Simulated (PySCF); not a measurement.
PySCF was given this input:
```python
from pyscf import gto, scf

mol = gto.M(
    atom='''
C     1.17379428   -0.29888506   -0.03064780
C    -0.00061861    0.69049820   -0.11946954
N    -1.28175622   -0.07360499    0.01875596
H     2.13180660    0.23713849    0.01082447
H     1.16758703   -1.00712786    0.84854650
H     1.20574491   -0.94467985   -0.92468513
H     0.04801484    1.28923134    0.84658688
H    -1.25328855   -0.75326842    0.80694167
H    -1.36662521   -0.65573752   -0.81880195
''',
    basis='6-31+g*',
    charge=-1,
    verbose=4,
)

mf = scf.RHF(mol)
mf = mf.density_fit(auxbasis='def2-universal-jkfit')
mf.kernel()
mf.analyze()
```

### Question
What is the computed HOMO-LUMO gap (DF-HF/6-31+G* (PySCF))?

### Answer
7.02 eV. The LUMO of this anion lies above zero, so it is an unbound level whose energy is set by the basis: more diffuse functions would lower it and shrink the gap.

### Question
What is the computed HOMO energy (DF-HF/6-31+G*)?

### Answer
-0.94 eV

### Question
What is the computed nuclear repulsion energy (DF-HF/6-31+G*)?

### Answer
74.8244 Eh

### Question
Give the total energy at the level DF-HF/6-31+G*.

### Answer
-133.5525 Eh
